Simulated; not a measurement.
Correlation energies from several functionals, in hartree. Species: N4+ [He] 2s1; Bi4+ [Xe] 4f14 5d10 6s1; Lu2+ [Xe] 4f14 6s1; Ne [Ne]. All-electron calculation, non-relativistic Kohn-Sham, r2SCAN, spin-polarised, spherical densities, point nucleus; meta-GGA in the generalised Kohn-Sham scheme. Program: a radial shooting solver on a logarithmic mesh with Libxc functionals. Every spin shell is full or empty, so the densities are truly spherical. Functionals are evaluated on that one density, not self-consistently.

| functional | N4+ | Bi4+ | Lu2+ | Ne |
|---|---|---|---|---|
| PW92 | -0.21462 | -8.4693 | -7.1398 | -0.74144 |
| VWN5 | -0.21565 | -8.5038 | -7.1699 | -0.74502 |
| Wigner | -0.11375 | -4.2915 | -3.7150 | -0.51522 |
| Chachiyo | -0.21101 | -8.3802 | -7.0595 | -0.72588 |
| PBE | -0.057131 | -4.9834 | -4.1421 | -0.34863 |
| LYP | -0.074395 | -4.3756 | -3.7339 | -0.38331 |
| OP (B88) | -0.078139 | -4.3043 | -3.6535 | -0.37835 |
| TPSS | -0.055270 | -4.9799 | -4.1401 | -0.35193 |
| revTPSS | -0.057800 | -5.0169 | -4.1760 | -0.36276 |
| B95 | -0.077256 | -6.2132 | -5.1483 | -0.38887 |

Timing: 4 timed runs behind this took 0.14 to 0.43 s of wall time each, on one thread (processor not recorded).
